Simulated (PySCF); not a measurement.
Nd(HCOO)3: from a saddle point downhill

PySCF 2.14.0, RKS BP86, Nd lcecp-1-SVP with ECP49, O def2-SVP, C def2-SVP, H def2-SVP; non-relativistic Hamiltonian with scalar-relativistic core potentials where named; density fitting; no spin-orbit coupling. Relaxed within the symmetry of its start, the geometry (D3h) is

```xyz
13

Nd    0.0000    0.0000    0.0000
O     2.1377    0.0000    1.1163
O     2.1377    0.0000   -1.1163
C     2.7580    0.0000    0.0000
H     3.8787    0.0000    0.0000
O    -1.0689    1.8513    1.1163
O    -1.0689    1.8513   -1.1163
C    -1.3790    2.3885    0.0000
H    -1.9394    3.3591    0.0000
O    -1.0689   -1.8513    1.1163
O    -1.0689   -1.8513   -1.1163
C    -1.3790   -2.3885    0.0000
H    -1.9394   -3.3591    0.0000
```

and its lowest harmonic modes are -51, -27, -27, 33, 70, 70 cm⁻¹ (negative: unstable). It was moved along the lowest mode and relaxed again, within the group D3 that the move left.

(1) Where does it end, and how much lower?

(2) How do the contacts change?

(3) Is the end a minimum?

An lcecp potential fixes the number of 4f electrons, so in runs with it no electron can move into or out of that shell.

State: singlet in the valence, with the 4f electrons in the core potential.

Answers

(1) In D3, 0.002 eV lower, after 9 steps:
```xyz
13

Nd    0.0000    0.0000    0.0000
O     2.1376    0.1346    1.1079
O     2.1376   -0.1346   -1.1079
C     2.7580    0.0000    0.0000
H     3.8788    0.0000    0.0000
O    -1.1853    1.7839    1.1079
O    -0.9522    1.9185   -1.1079
C    -1.3790    2.3885    0.0000
H    -1.9394    3.3591    0.0000
O    -0.9522   -1.9185    1.1079
O    -1.1853   -1.7839   -1.1079
C    -1.3790   -2.3885    0.0000
H    -1.9394   -3.3591    0.0000
```

(2) 
```
       contact  saddle (Å)  end (Å)
 Nd1–O2 (HCOO)       2.412    2.411
 Nd1–O6 (HCOO)       2.412    2.411
Nd1–O10 (HCOO)       2.412    2.411
 Nd1–O3 (HCOO)       2.412    2.411
 Nd1–O7 (HCOO)       2.412    2.411
Nd1–O11 (HCOO)       2.412    2.411
```


(3) Yes; lowest modes 41, 56, 62, 62, 64, 64 cm⁻¹.

Cost: 4 timed runs behind this (inputs of 13 atoms) needed 41 s to 1.7 min of wall time each, on 4 threads of Arm Neoverse V2. The hosts were shared with other jobs, which can slow a run.
